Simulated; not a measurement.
`[NH2][Ti]([OH])([F])[F]` + `C[SeH]` → `C[Se][Ti]([OH])([F])[F]` + NH₃  (ligand exchange at a Ti–N bond)

Program: an electronic-structure code. Geometries: PBE0-D4/def2-TZVP. ΔE: electronic, gas phase. CCSD(T)/CBS adds triple-zeta CCSD(T) − MP2 to the extrapolated MP2 energy (def2 sets, frozen cores). This one scheme is used for every species. Functionals use def2-TZVPP. For Se, Ti outer-core shells are correlated without core-valence functions, which leaves a few kJ/mol of doubt a bond. Scalar relativity is left out up to krypton. One conformer a species, not always the lowest.

CCSD(T)/CBS gives -0.36 eV.

**Question.** Another level gave -0.39 eV. Which?
A. MP2/def2-TZVPP
B. ωB97M-V/def2-TZVPP
C. r2SCAN/def2-TZVPP
D. HF/def2-TZVPP

**Answer.** C. r2SCAN -0.39, MP2/def2-TZVPP -0.43, ωB97M-V -0.28, HF/def2-TZVPP -0.10 eV.

Largest T1 diagnostic among the species: 0.024, so the coupled-cluster value is less sure than usual.

In def2-TZVPP, CCSD(T) changes the Hartree–Fock value by −0.24 eV (the triples alone add −0.10 eV) and MP2 changes it by −0.34 eV. The D4 term adds −0.07 eV with B3LYP and −0.04 eV with PBE0; it sums over pairs of atoms, weighted by their polarisabilities, and B3LYP, whose exchange is more repulsive, gets the larger term. From PBE to PBE0 (25 % exact exchange), in def2-TZVPP and without D4, ΔE moves by +0.04 eV.

B3LYP here is the variant with VWN-RPA as its local correlation; programs differ in this.

CCSD(T)/CBS has its own doubt, a few kJ/mol and more with outer-core shells, so smaller differences from it don't rank the levels.

Wall-clock times of runs on species here (4 to 10 atoms): PBE0-D4/def2-TZVPP single point (4 runs), 0.46 to 4.7 s each on 2 to 4 threads, plus one NVIDIA H100 GPU for one of the runs; PBE0-D4/def2-TZVP vibrational analysis (3 runs), 7.5 to 43 s each on 2 to 4 threads. The processor was AMD EPYC 7R13 (where recorded). Some hosts and some GPUs were shared with other jobs. The program was a development build.
